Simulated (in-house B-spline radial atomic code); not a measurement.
Spin-orbit splittings of orbital energies (j = l + 1/2 less j = l - 1/2) and ratios of mean radii (lower j over upper j) along the 31-electron series, configuration [Ar] 3d10 4s2 4p1. Computed with a B-spline radial code for spherical atoms: Dirac-Hartree-Fock, average of the configuration, finite nuclei.

```json
{"ion": "Ta42+", "Z": "73", "splitting of 3p (eV)": "290.13", "radius ratio of 3p": "0.93499", "splitting of 4p (eV)": "92.584", "radius ratio of 4p": "0.95486", "splitting of 3d (eV)": "63.112", "radius ratio of 3d": "0.97734"}
{"ion": "W43+", "Z": "74", "splitting of 3p (eV)": "?", "radius ratio of 3p": "?", "splitting of 4p (eV)": "?", "radius ratio of 4p": "?", "splitting of 3d (eV)": "?", "radius ratio of 3d": "?"}
{"ion": "Re44+", "Z": "75", "splitting of 3p (eV)": "331.79", "radius ratio of 3p": "0.93107", "splitting of 4p (eV)": "106.96", "radius ratio of 4p": "0.95208", "splitting of 3d (eV)": "71.973", "radius ratio of 3d": "0.97604"}
{"ion": "Os45+", "Z": "76", "splitting of 3p (eV)": "354.39", "radius ratio of 3p": "0.92905", "splitting of 4p (eV)": "114.79", "radius ratio of 4p": "0.95065", "splitting of 3d (eV)": "76.743", "radius ratio of 3d": "0.97537"}
{"ion": "Ir46+", "Z": "77", "splitting of 3p (eV)": "378.25", "radius ratio of 3p": "0.92699", "splitting of 4p (eV)": "123.09", "radius ratio of 4p": "0.94918", "splitting of 3d (eV)": "81.748", "radius ratio of 3d": "0.97469"}
{"ion": "Pt47+", "Z": "78", "splitting of 3p (eV)": "403.43", "radius ratio of 3p": "0.92488", "splitting of 4p (eV)": "131.85", "radius ratio of 4p": "0.94768", "splitting of 3d (eV)": "86.998", "radius ratio of 3d": "0.97401"}
{"ion": "Au48+", "Z": "79", "splitting of 3p (eV)": "430", "radius ratio of 3p": "0.92273", "splitting of 4p (eV)": "141.13", "radius ratio of 4p": "0.94614", "splitting of 3d (eV)": "92.5", "radius ratio of 3d": "0.97331"}
{"ion": "Hg49+", "Z": "80", "splitting of 3p (eV)": "458", "radius ratio of 3p": "0.92052", "splitting of 4p (eV)": "150.92", "radius ratio of 4p": "0.94457", "splitting of 3d (eV)": "98.263", "radius ratio of 3d": "0.9726"}
{"ion": "Tl50+", "Z": "81", "splitting of 3p (eV)": "487.52", "radius ratio of 3p": "0.91827", "splitting of 4p (eV)": "161.27", "radius ratio of 4p": "0.94297", "splitting of 3d (eV)": "104.3", "radius ratio of 3d": "0.97188"}
{"ion": "Pb51+", "Z": "82", "splitting of 3p (eV)": "?", "radius ratio of 3p": "?", "splitting of 4p (eV)": "?", "radius ratio of 4p": "?", "splitting of 3d (eV)": "?", "radius ratio of 3d": "?"}
{"ion": "Bi52+", "Z": "83", "splitting of 3p (eV)": "?", "radius ratio of 3p": "?", "splitting of 4p (eV)": "?", "radius ratio of 4p": "?", "splitting of 3d (eV)": "?", "radius ratio of 3d": "?"}
{"ion": "Po53+", "Z": "84", "splitting of 3p (eV)": "585.88", "radius ratio of 3p": "0.91122", "splitting of 4p (eV)": "195.89", "radius ratio of 4p": "0.93793", "splitting of 3d (eV)": "124.09", "radius ratio of 3d": "0.96965"}
{"ion": "At54+", "Z": "85", "splitting of 3p (eV)": "622.2", "radius ratio of 3p": "0.90877", "splitting of 4p (eV)": "208.71", "radius ratio of 4p": "0.93617", "splitting of 3d (eV)": "131.29", "radius ratio of 3d": "0.96889"}
```

Fill in the row of W43+.

splitting of 3p (eV): 310.38; radius ratio of 3p: 0.93305; splitting of 4p (eV): 99.565; radius ratio of 4p: 0.95349; splitting of 3d (eV): 67.432; radius ratio of 3d: 0.97669.

Fill in the row of Pb51+.

splitting of 3p (eV): 518.62; radius ratio of 3p: 0.91597; splitting of 4p (eV): 172.19; radius ratio of 4p: 0.94133; splitting of 3d (eV): 110.61; radius ratio of 3d: 0.97115.

Fill in the row of Bi52+.

splitting of 3p (eV): 551.38; radius ratio of 3p: 0.91362; splitting of 4p (eV): 183.72; radius ratio of 4p: 0.93965; splitting of 3d (eV): 117.2; radius ratio of 3d: 0.97041.

With what power of Z does the column «splitting of 3p (eV)» change over this range?

A fit of the logarithm of its size against log Z from Z = 73 to 85 has slope 5.01. An unscreened hydrogenic electron would give 4 at low Z; screening and relativity both raise the apparent power.

Time and hardware: 13 timed runs behind this took 0.38 to 1.2 s of wall time each (median 0.66 s), on one thread (processor not recorded).
